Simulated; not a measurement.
Ts I, 117 electrons, occupied as [Rn] 5f14 6d10 7s1.5 7p5.5 (fractional occupations, a model configuration).

All-electron calculation, Dirac Kohn-Sham, PBE, spin-unpolarised, spherical densities, point nucleus; open shells fill j = l - 1/2 first. Program: a radial shooting solver on a logarithmic mesh with Libxc functionals.

Energy parts (eV):
total: -1465053.79
kinetic: 2315250.91
electron-nucleus: -4269097.60
Hartree: 509955.76
exchange-correlation: -21162.85

Orbitals (lengths in bohr, moments of r in powers of bohr):
| orbital | occ. | eigenvalue (eV) | <r^4> |
|---|---|---|---|
| 1s1/2 | 2 | -219135.5 | 4.447e-08 |
| 2s1/2 | 2 | -45618.49 | 5.148e-06 |
| 2p1/2 | 2 | -44171.05 | 2.650e-06 |
| 2p3/2 | 4 | -29987.94 | 9.604e-06 |
| 3s1/2 | 2 | -12345.08 | 0.0001902 |
| 3p1/2 | 2 | -11722.80 | 0.0001536 |
| 3p3/2 | 4 | -8259.991 | 0.0003873 |
| 3d3/2 | 4 | -7439.383 | 0.0002304 |
| 3d5/2 | 6 | -6892.311 | 0.0002871 |
| 4s1/2 | 2 | -3615.800 | 0.003572 |
| 4p1/2 | 2 | -3324.582 | 0.003447 |
| 4p3/2 | 4 | -2322.800 | 0.007565 |
| 4d3/2 | 4 | -1919.370 | 0.007040 |
| 4d5/2 | 6 | -1768.532 | 0.008406 |
| 4f5/2 | 6 | -1241.103 | 0.006628 |
| 4f7/2 | 8 | -1196.085 | 0.007193 |
| 5s1/2 | 2 | -990.2744 | 0.05013 |
| 5p1/2 | 2 | -860.7801 | 0.05451 |
| 5p3/2 | 4 | -564.5653 | 0.1169 |
| 5d3/2 | 4 | -390.7248 | 0.1478 |
| 5d5/2 | 6 | -350.8880 | 0.1771 |
| 6s1/2 | 2 | -207.5868 | 0.7692 |
| 6p1/2 | 2 | -158.7254 | 0.9848 |
| 5f5/2 | 6 | -142.7756 | 0.3155 |
| 5f7/2 | 8 | -133.6495 | 0.3464 |
| 6p3/2 | 4 | -89.4368 | 2.425 |
| 6d3/2 | 4 | -34.5496 | 5.804 |
| 6d5/2 | 6 | -28.3008 | 7.625 |
| 7s1/2 | 1.5 | -25.0420 | 21.99 |
| 7p1/2 | 2 | -12.9496 | 45.96 |
| 7p3/2 | 3.5 | -4.9509 | 208.7 |

The highest occupied level is 7p3/2 at -4.951 eV. Summed over all electrons, <r^2> = 99.18 bohr^2, which gives a Langevin (diamagnetic) susceptibility term of -78.6 x 10^-6 cm^3/mol. The density falls to 0.001 e/bohr^3 at r = 4.92 bohr.

The calculation behind this took 0.33 s of wall time on one thread (processor not recorded).
